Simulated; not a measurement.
Reactions of C₃H₆OZn, SMILES `[ZnH][CH2]C1CO1`.

Program: an electronic-structure code. Geometries: PBE0-D4/def2-TZVP. ΔE: electronic, gas phase. CBS: MP2 limit from def2 TZ/QZ plus the TZ coupled-cluster correction, frozen cores. This one scheme is used for every species. Functionals use def2-TZVPP. For Br outer-core shells are correlated without core-valence functions, which leaves a few kJ/mol of doubt a bond. Scalar relativity is left out up to krypton. Each species was taken in one conformer, which may not be the lowest.

```csv
reaction,CCSD(T)/CBS(def2) (kcal/mol)
`[ZnH][CH2]C1CO1` + `OC(F)F` → `FC(F)[O][ZnH]` + `CC1CO1`,?
`[ZnH][CH2]C1CO1` + H₂ → `C1CO1` + `[CH3][ZnH]`,-8.9
`[ZnH][CH2]C1CO1` + `CCCl` → `C[CH](Cl)[ZnH]` + `CC1CO1`,4.0
`[ZnH][CH2]C1CO1` + `O=CO` → `O=COCC1CO1` + `[ZnH2]`,?
`[ZnH][CH2]C1CO1` + H–F → `FC1CO1` + `[CH3][ZnH]`,9.5
`[ZnH][CH2]C1CO1` + HBr → `[ZnH][Br]` + `CC1CO1`,-41.2
`[ZnH][CH2]C1CO1` + `[AlH2][SiH3]` → `[AlH2][SiH2][ZnH]` + `CC1CO1`,?
`[ZnH][CH2]C1CO1` + `BCl` → `Cl[BH][ZnH]` + `CC1CO1`,2.9
`[ZnH][CH2]C1CO1` + `CCC` → `CC[CH2][ZnH]` + `CC1CO1`,4.7
```

(1) Fill in the missing values. (An estimate is asked.)

Largest T1 diagnostic: 0.016, for `[ZnH2]`.

Results:

(1) The program gave: `[ZnH][CH2]C1CO1` + `OC(F)F` → `FC(F)[O][ZnH]` + `CC1CO1`: -21.0 kcal/mol; `[ZnH][CH2]C1CO1` + `O=CO` → `O=COCC1CO1` + `[ZnH2]`: +17.6 kcal/mol; `[ZnH][CH2]C1CO1` + `[AlH2][SiH3]` → `[AlH2][SiH2][ZnH]` + `CC1CO1`: -11.5 kcal/mol.

Wall times of runs on species here (2 to 13 atoms): PBE0-D4/def2-TZVPP single point (22 runs), 0.05 to 4.7 s each on 2 to 4 threads, plus one NVIDIA H100 GPU for 2 of the runs; PBE0-D4/def2-TZVP vibrational analysis (17 runs), 0.15 s to 3.2 min each on 2 to 4 threads. They ran on various AMD EPYC and Arm Neoverse processors (where recorded). Some hosts and some GPUs were shared with other jobs. The program was a development build.
